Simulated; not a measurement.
# Redistribution: CH3F + C2H2FI → CH2FI + C2H3F

Species: CH3F (fluoromethane) `CF`, singlet; C2H2FI `C=C(F)I`, singlet; CH2FI (fluoroiodomethane) `FCI`, singlet; C2H3F `C=CF`, singlet. The partners trade H for I; both sit on C, so the bond types are kept.

Shapes, held fixed at every level: PBE0-D4/def2-TZVP. Programs: an electronic-structure code. The zero-point and thermal change to 298 K, harmonic and unscaled (PBE0-D4/def2-TZVP), is +0.9 kJ/mol.

(1) Estimate ΔH(298 K) of this reaction.

Answers

(1) The highest level, CCSD(T)/def2-TZVPP, gives ΔH(298 K) = -3.6 kJ/mol; the levels span -6.2 to -3.2. That is about zero within the method's error. The column of differences is taken from that level and isn't an error. No measured value is set beside it here. For atoms past krypton def2 sets carry core potentials with scalar relativity. Correlated rows may include outer-core shells of I, which these sets cover unevenly. Core time is wall time times threads, on shared x86 and Arm servers, and rough.

```tsv
level	kind	ΔH(298 K) (kJ/mol)	less CCSD(T)/def2-TZVPP	core time (sum over the molecules)
r2SCAN-D4/def2-TZVPP	meta-GGA	-4.8	-1.2	16 s
B3LYP-D4/def2-TZVPP	global hybrid	-5.4	-1.8	4.8 min
BHLYP-D4/def2-TZVPP	global hybrid	-6.2	-2.6	10 s
CCSD(T)/def2-SVP	coupled cluster or CI	-3.2	+0.4	10 s
CCSD/def2-SVP	coupled cluster or CI	-4.6	-1.0	–
CCSD/def2-TZVPP	coupled cluster or CI	-5.0	-1.4	–
CCSD(T)/def2-TZVPP	coupled cluster or CI	-3.6	0.0	2.1 min
```

Cost: 24 timed runs behind this (inputs of 5 to 6 atoms) took 0.25 s to 2.3 min of wall time each (median 2.3 s), on 2 threads (processor not recorded). Of these: CCSD(T)/def2-SVP single point (4 runs), 0.25 to 3.4 s each; PBE0-D4/def2-TZVP vibrational analysis (4 runs), 7.5 to 62 s each. This isn't a like-for-like benchmark. The program was a development build.
